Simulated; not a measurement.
Reactions of CH₆OSiSn, SMILES `O=[C]([SiH3])[SnH3]`.

Gas-phase electronic energies from the program, PBE0-D4/def2-TZVP geometries. CCSD(T)/CBS adds triple-zeta CCSD(T) − MP2 to the extrapolated MP2 energy (def2 sets, frozen cores). This one scheme is used for every species. Elements past krypton have def2 core potentials. For As, Sn outer-core shells are correlated without core-valence functions, which leaves a few kJ/mol of doubt a bond. Scalar relativity is left out up to krypton. One conformer a species, not always the lowest.

```tsv
reaction	CCSD/CBS(def2) (kJ/mol)	CCSD(T)/CBS(def2) (kJ/mol)
`O=[C]([SiH3])[SnH3]` + `CO[SiH2]N` → `N[SiH2][O][SnH3]` + `CC(=O)[SiH3]`	-151	-149
`O=[C]([SiH3])[SnH3]` + H₂ → `O=[CH][SnH3]` + SiH₄	-40	-33
`O=[C]([SiH3])[SnH3]` → `[SnH3][SiH]1CO1`	-82	-81
`O=[C]([SiH3])[SnH3]` + `[SiH3]S` → `O=C([SiH3])S[SiH3]` + `[SnH4]`	-35	-39
`O=[C]([SiH3])[SnH3]` + `BNCC` → `BN([SiH3])CC` + `O=[CH][SnH3]`	-50	-48
`O=[C]([SiH3])[SnH3]` + arsine → `O=C([SiH3])[AsH2]` + `[SnH4]`	-7	-8
`O=[C]([SiH3])[SnH3]` + NH₃ → `N[C](=O)[SnH3]` + SiH₄	-57	-56
`O=[C]([SiH3])[SnH3]` + `CSBO` → `CSBO[SiH3]` + `O=[CH][SnH3]`	-106	-102
```

Largest T1 diagnostic: 0.017, for `O=C([SiH3])S[SiH3]`.

Wall times of runs on species here: PBE0-D4/def2-TZVP vibrational analysis (13 runs), 0.15 s to 7.2 min each. They ran on 2 to 4 threads of various AMD EPYC, Arm Neoverse and Intel Xeon processors (where recorded). Some shared hosts; development build.
